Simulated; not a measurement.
Mulliken charges of C2H4FNSi (`FC1=C[SiH2]N1`) from r2SCAN/def2-TZVPP (PBE0-D4/def2-TZVP geometry).

| atom | x (Å) | y (Å) | z (Å) | charge (e) |
| --- | --- | --- | --- | --- |
| F1 | 0.396 | 1.314 | 1.914 | -0.176 |
| C2 | 0.262 | 0.532 | 0.856 | 0.432 |
| C3 | 1.198 | 0.091 | -0.006 | -0.463 |
| Si4 | -0.217 | -0.670 | -0.885 | 0.519 |
| N5 | -0.999 | 0.024 | 0.569 | -0.383 |
| H6 | 2.268 | 0.183 | 0.051 | 0.088 |
| H7 | -0.693 | -0.042 | -2.142 | -0.079 |
| H8 | -0.347 | -2.143 | -0.981 | -0.081 |
| H9 | -1.779 | 0.665 | 0.605 | 0.144 |

Problem. By hand: the dipole of these point charges (1 e Å = 4.8032 D).

Solution. Σ q r = (-0.215, -0.112, -0.301) e Å, of length 0.386 e Å = 1.85 D.

Problem. How does the dipole of the full density compare? (Best estimate.)

Solution. Computed: (-0.163, 0.018, -0.227) e Å, 1.35 D; the point charges give 1.37 times that, at 21° from its direction.

Point charges leave out the atoms' own dipoles, such as those of lone pairs, and Mulliken's split depends on the basis, so the two needn't agree.

Wall times of runs on this molecule (9 atoms): PBE0-D4/def2-TZVPP single point, 3.7 s; PBE0-D4/def2-TZVP relaxation, 37 s; PBE0-D4/def2-TZVP vibrational analysis, 3 min. They ran on 2 threads of Arm Neoverse V1. The hosts were shared with other jobs. The program was a development build.
